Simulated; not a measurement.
One start relaxed at several levels (unnamed code in 6-31G; correlated levels with the program's default frozen cores; the program runs unrestricted): [AlCl]+, multiplicity 2.

```xyz
2

Al    -0.6256    -0.5428    -0.5880
Cl     0.6256     0.5428     0.5880
```
Charge +1, spin multiplicity 2.

FCI started from a stationary point reached with frozen-core CCSD(T)/6-31G. Bonds are judged by distance (1.2 times the sum of covalent radii, 1.32 for bridging hydrogen, 1.5 where pieces are held stiffly; atoms across a flat four-ring of two O, N, S or halogen bridges, and doubly bridged s-block atoms, are not joined).

The multiplicity alone is fixed; the levels may sit in different spatial states.

```
level         first stationary point  lowering from it (kcal/mol)  final structure  point group  Al–Cl bonds (Å)  lowest mode (cm⁻¹)  rough cost (core-s, shared machine)
------------  ----------------------  ---------------------------  ---------------  -----------  ---------------  ------------------  -----------------------------------
HF                           minimum                          0.0       same bonds          C∞v            2.156                 474                                    5
B3LYP (VWN5)                 minimum                          0.0       same bonds          C∞v            2.176                 453                                   10
MP2                          minimum                          0.0       same bonds          C∞v            2.162                 504                                    7
CCSD(T)                      minimum                          0.0       same bonds          C∞v            2.200                 426                                   10
FCI                          minimum                          0.0       same bonds          C∞v            2.204                 422       300 (from a pre-relaxed start)
```

No other multiplicity that converged ends lower.
HF: At the end point <S²> = 0.76.
B3LYP (VWN5): At the end point <S²> = 0.75.
MP2: At the end point <S²> of the reference = 0.76.
CCSD(T): At the end point <S²> of the reference = 0.77.
FCI: Full CI is exact only within this basis and frozen core, and gives the lowest state of the symmetry of its starting determinant.
